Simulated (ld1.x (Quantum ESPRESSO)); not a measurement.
## LDA (PZ) TM dataset for Gd, fully relativistic all-electron reference.

```
Element                 : gadolinium
Generator               : ld1.x (Quantum ESPRESSO) 7.5
Type                    : norm-conserving Troullier–Martins (Kleinman–Bylander form)
Functional              : LDA (PZ)
Relativity              : fully relativistic
Frozen core             : [Kr] 4d10
Valence charge          : 18
Reference configuration : 4f7 5s2 5p6 5d1 6s2 6p0
Partial waves           : 5s (bound): rc 2.25 bohr; 5p (bound): rc 2.65 bohr; 4f (bound): rc 1.40 bohr; 5d (bound): rc 0.60 bohr
Local potential         : the d channel
Core correction         : Bessel-smoothed model core inside 0.45 bohr
```

Open shells are filled in proportion to 2j + 1 (rel_dist='average').

Occupied shells without a wave of their own: 6s. They enter only through the test configuration that unscreens the potential, and ld1.x also counts them in the model core charge.

All-electron outer shells of the reference configuration (LDA (PZ), scalar-relativistic, ld1.x):

| shell | level (eV) | outermost node (bohr) | outermost maximum (bohr) |
| --- | --- | --- | --- |
| 4p | -275.80 | 0.29 | 0.54 |
| 4d | -147.57 | 0.27 | 0.56 |
| 5s | -49.86 | 0.65 | 1.20 |
| 5p | -27.36 | 0.70 | 1.35 |
| 4f | -8.90 | – | 0.56 |
| 6s | -4.27 | 1.60 | 3.33 |
| 5d | -2.69 | 0.79 | 1.97 |
| 6p | -1.39 | 1.92 | 4.55 |

**Question.** Is a potential produced?

**Answer.** No. ld1.x (Quantum ESPRESSO) 7.5 stopped with "run_pseudo: Errors in PS-KS equation": the pseudo-atom solver did not find the valence states with the expected number of nodes, which is the usual sign of a ghost state. The 5d radius of 0.60 bohr lies inside the outermost node of the all-electron wave at 0.79 bohr. Before that it printed "Warning: n=3, l=2 expected 0 nodes, found 1".

Run time: the calculation behind this lasted 1 s of wall time on one thread (processor not recorded).
